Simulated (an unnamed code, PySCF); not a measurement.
C4H7Cl. Atoms are numbered in the order given.

```xyz
12

C      0.7501     2.1639     0.0000
C      0.0272     0.8502     0.0000
C     -1.4664     0.9056     0.0000
C      0.7328    -0.2876     0.0000
Cl     0.0413    -1.8744     0.0000
H      1.8420     2.0385     0.0000
H      0.4722     2.7612     0.8848
H      0.4722     2.7612    -0.8848
H     -1.9137    -0.0961     0.0000
H     -1.8312     1.4541    -0.8845
H     -1.8312     1.4541     0.8845
H      1.8249    -0.3014     0.0000
```

The structure is a stationary point at PBE0-D3(BJ)/def2-SVP.

Vertical ionisation energy (IE) and electron affinity (EA) in eV. Rows of orbital energies are one-electron estimates. Where ΔSCF, EOM or ADC give a negative EA the extra electron is unbound and the value depends on the basis.

```json
[
 {"level": "−ε(HOMO), −ε(LUMO), CAM-B3LYP/def2-TZVP (PySCF)", "IE": "8.13", "EA": "-1.30"},
 {"level": "−ε(HOMO), −ε(LUMO), PBE/def2-TZVP (PySCF)", "IE": "5.70", "EA": "0.81"},
 {"level": "ΔSCF, PBE0/def2-SVPD (unnamed code), final states of multiplicity 2 and 2", "IE": "[?]", "EA": "[?]"},
 {"level": "ΔSCF, PBE/def2-SVPD (unnamed code), final states of multiplicity 2 and 2", "IE": "8.80", "EA": "-1.54"}
]
```

What belongs in the gaps? (Estimate from the structure and the level; the computed values follow.)


- ΔSCF, PBE0/def2-SVPD (unnamed code), final states of multiplicity 2 and 2, IE: 8.95
- ΔSCF, PBE0/def2-SVPD (unnamed code), final states of multiplicity 2 and 2, EA: -1.73

What vertical singlet–triplet gap does ΔSCF give with PBE0/def2-SVPD (unnamed code) and with PBE/def2-SVPD (unnamed code)? (Estimate from the structure and the level; the computed values follow.)

4.01 and 4.09 eV (triplet above singlet where positive).
